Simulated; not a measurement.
A set of 12 reactions (group exchange), with CCSD(T)/CBS values in kJ/mol:

```tsv
reaction	ΔE
`F[SiH2]S[SiH2]Cl` + `F[SiH](Cl)Cl` → `F[SiH2][Si](F)(Cl)Cl` + `S[SiH2]Cl`	88.5
`C[Se][AlH][Br]` + `BS` → `C[Se][AlH][BH]S` + HBr	185.1
`BN(CC=C)C(C)(C)C` + CH₄ → `BN(CC)C(C)(C)C` + `C=C`	16.6
`FC[Si]1(F)CC1` + SiH₄ → `F[Si]1([SiH3])CC1` + `CF`	-24.5
`N=C(F)[S][GeH3]` + `[CH3][AlH][OH]` → `[OH][AlH][CH2][GeH3]` + `N=C(F)S`	49.8
`C[Si](N)(O)S` + `[AlH3]` → `C[Si](O)([AlH2])S` + NH₃	56.9
`[CH3][AlH][CH](F)S` + `[SiH3]C1=CN1` → `F[CH](S)[AlH][SiH3]` + `CC1=CN1`	34.0
`CCCCS` + `CCCCC=O` → `CCCCCCCC=O` + CH₃SH	7.5
`C[Se][Si](F)(F)F` + `CO[SiH3]` → `CO[SiH2][Se]C` + `F[SiH](F)F`	-18.2
`C=CBCI` + `CB(F)I` → `C=CBB(C)F` + `ICI`	180.8
`[CH3][AlH][CH](F)S` + SiH₄ → `F[CH](S)[AlH][SiH3]` + CH₄	-14.4
`C[Si](N)(O)S` + `C=N` → `N=C[Si](N)(O)S` + CH₄	-8.6
```

Isolated molecules relaxed with PBE0-D4/def2-TZVP; ΔE leaves out vibrations. CBS: MP2 limit from def2 TZ/QZ plus the TZ coupled-cluster correction, frozen cores. This one scheme is used for every species. DFT in def2-TZVPP. B3LYP here is the variant with VWN-RPA as its local correlation; programs differ in this. Elements past krypton have def2 core potentials. For Br, Ge, I, Se outer-core shells are correlated without core-valence functions, which leaves a few kJ/mol of doubt a bond. Scalar relativity is left out up to krypton. Each species was taken in one conformer, which may not be the lowest. Close contacts that the SMILES don't draw, and that count in the energies: S···Al 2.50 Å in `C[Si](O)([AlH2])S`; S···Al 2.59 Å in `[CH3][AlH][CH](F)S`; Al···S 2.55 Å in `F[CH](S)[AlH][SiH3]`; I···B 2.67 Å in `C=CBCI`.

Give the mean, mean absolute and largest difference (level minus CCSD(T)/CBS, kJ/mol) for: B3LYP-D4, ωB97X-V, B2PLYP, PBE, PBE0, B3LYP, HF/def2-TZVPP, MP2/def2-TZVPP, CCSD/def2-TZVPP, CCSD(T)/def2-TZVPP, MP2/def2-QZVPP, SCS-MP2/def2-QZVPP, HF/CBS(def2), MP2/CBS(def2). (An estimate is asked.)

The calculation gave: 
```json
{"level": "B3LYP-D4", "mean": "-0.7", "mean absolute": "3.6", "largest": "-9.4"}
{"level": "ωB97X-V", "mean": "-0.2", "mean absolute": "3.2", "largest": "-6.4"}
{"level": "B2PLYP", "mean": "1.5", "mean absolute": "2.8", "largest": "5.4"}
{"level": "PBE", "mean": "-7.8", "mean absolute": "9.9", "largest": "-32.0"}
{"level": "PBE0", "mean": "-4.6", "mean absolute": "6.6", "largest": "-18.4"}
{"level": "B3LYP", "mean": "-0.7", "mean absolute": "3.9", "largest": "-10.7"}
{"level": "HF/def2-TZVPP", "mean": "7.0", "mean absolute": "9.7", "largest": "40.1"}
{"level": "MP2/def2-TZVPP", "mean": "4.4", "mean absolute": "5.1", "largest": "13.1"}
{"level": "CCSD/def2-TZVPP", "mean": "0.6", "mean absolute": "1.9", "largest": "6.7"}
{"level": "CCSD(T)/def2-TZVPP", "mean": "-0.3", "mean absolute": "1.4", "largest": "-4.2"}
{"level": "MP2/def2-QZVPP", "mean": "4.6", "mean absolute": "5.2", "largest": "11.1"}
{"level": "SCS-MP2/def2-QZVPP", "mean": "3.9", "mean absolute": "4.0", "largest": "11.1"}
{"level": "HF/CBS(def2)", "mean": "7.2", "mean absolute": "10.1", "largest": "41.8"}
{"level": "MP2/CBS(def2)", "mean": "4.7", "mean absolute": "5.3", "largest": "11.0"}
```

The largest T1 diagnostic in the set is 0.015, for `BS` (customary mark 0.02).

CCSD(T)/CBS is a level of theory with its own doubt, and the functionals carry their triple-zeta basis error, so these figures describe this set and don't rank the functionals.

Wall-clock times of runs on species here (2 to 25 atoms): PBE0-D4/def2-TZVPP single point (42 runs), 0.25 to 12 s each on 2 to 4 threads, plus one NVIDIA H100 GPU for 6 of the runs; B3LYP-D4/def2-TZVPP single point (42 runs), 0.4 to 15 s each on 2 to 4 threads, plus one NVIDIA H100 GPU for 6 of the runs; CCSD(T)/def2-QZVPP single point (11 runs), 4.8 to 21 s each on 2 to 4 threads, plus one NVIDIA H100 GPU for 2 of the runs; MP2/def2-QZVPP single point (31 runs), 3.7 to 49 s each on 2 to 4 threads, plus one NVIDIA H100 GPU for 7 of the runs; CCSD(T)/def2-TZVPP single point (42 runs), 0.55 s to 18 min each on 2 to 4 threads, plus one NVIDIA H100 GPU for 8 of the runs; PBE0-D4/def2-TZVP vibrational analysis (33 runs), 1.7 s to 4.7 min each on 2 to 4 threads. They ran on various AMD EPYC, Arm Neoverse and Intel Xeon processors (where recorded). Some hosts and some GPUs were shared with other jobs. The program was a development build.
